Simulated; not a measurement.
Reactions of C$_{4}$H$_{6}$Cl$_{2}$O$_{2}$Ti, SMILES `[CH3][Ti-]1([Cl])([Cl])[O]C=CC=[O+]1`.

Isolated molecules relaxed with PBE0-D4/def2-TZVP; ΔE leaves out vibrations. CCSD(T)/CBS adds triple-zeta CCSD(T) − MP2 to the extrapolated MP2 energy (def2 sets, frozen cores). This one scheme is used for every species. Double bonds are as drawn, so ΔE can hold a change between cis and trans. For Mg, Ti outer-core shells are correlated without core-valence functions, which leaves a few kJ/mol of doubt a bond. Scalar relativity is left out up to krypton. Each species was taken in one conformer, which may not be the lowest.

(1) Order these by ΔE at CCSD(T)/CBS, lowest first. (Estimate.)
A. `[CH3][Ti-]1([Cl])([Cl])[O]C=CC=[O+]1` + H–F → `[CH3][Ti-]1([F])([Cl])[O]C=CC=[O+]1` + HCl
B. `[CH3][Ti-]1([Cl])([Cl])[O]C=CC=[O+]1` + `[F][Mg][Cl]` → `[CH3][Ti]([Cl])([Cl])[Cl]` + `[F][Mg-]1[O]C=CC=[O+]1`
C. `[CH3][Ti-]1([Cl])([Cl])[O]C=CC=[O+]1` + HCl → `[CH3][Ti]([Cl])([Cl])[Cl]` + `O=C/C=C\O`
D. `[CH3][Ti-]1([Cl])([Cl])[O]C=CC=[O+]1` + `[OH][Mg][F]` → `[F][Mg-]1[O]C=CC=[O+]1` + `[CH3][Ti]([OH])([Cl])[Cl]`
E. `[CH3][Ti-]1([Cl])([Cl])[O]C=CC=[O+]1` + H₂O → `[CH3][Ti]([OH])([Cl])[Cl]` + `O=C/C=C\O`

Largest T1 diagnostic: 0.023, for `[CH3][Ti-]1([Cl])([Cl])[O]C=CC=[O+]1`.

## Answers

(1) D (-106.5 kJ/mol), B (-51.0 kJ/mol), A (-13.8 kJ/mol), C (+21.5 kJ/mol), E (+46.5 kJ/mol).

Wall-clock times of runs on species here: PBE0-D4/def2-TZVP vibrational analysis (11 runs), 0.8 s to 4.3 min each. They ran on 2 to 5 threads of various AMD EPYC, Arm Neoverse and Intel Xeon processors (where recorded), plus one NVIDIA H100 GPU for 2 of the runs. Some shared hosts and GPUs; development build.
